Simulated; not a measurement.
Values are calculated unless marked as measured or tabulated.
Task: Species: Cf35+. Configuration: [Kr] 4d10 4f14 5s2 5p1 (the NIST ground configuration). Code: a radial shooting solver on a logarithmic mesh with Libxc functionals. Model: Dirac Kohn-Sham, BLYP, spin-unpolarised, spherical densities, finite nucleus; open shells are shared between the two j in proportion to 2j + 1; Fermi nuclear charge, rms radius 5.84 fm (estimated from 0.836 A^(1/3) + 0.57 fm).

Spin-orbit splittings of the eigenvalues, e(l+1/2) - e(l-1/2), with zeta = 2 splitting/(2l+1) and mean radii in bohr:

shell  occ.  splitting (eV)  zeta (eV)  <r> j=l-1/2  <r> j=l+1/2
2p        6            5271       3514      0.04098      0.05206
3p        6               ?          ?       0.1247       0.1444
3d       10           242.5      96.98       0.1240       0.1297
4p        6           341.4      227.6       0.2828       0.3191
4d       10           62.43      24.97       0.3117       0.3219
4f       14           17.67      5.050       0.3016       0.3063
5p        1           112.8      75.18       0.5524       0.6050

Estimate the 3p splitting.

Result: 1239 eV (zeta = 826.2 eV).

The run behind this took 0.17 s (wall time) on one thread (processor not recorded).
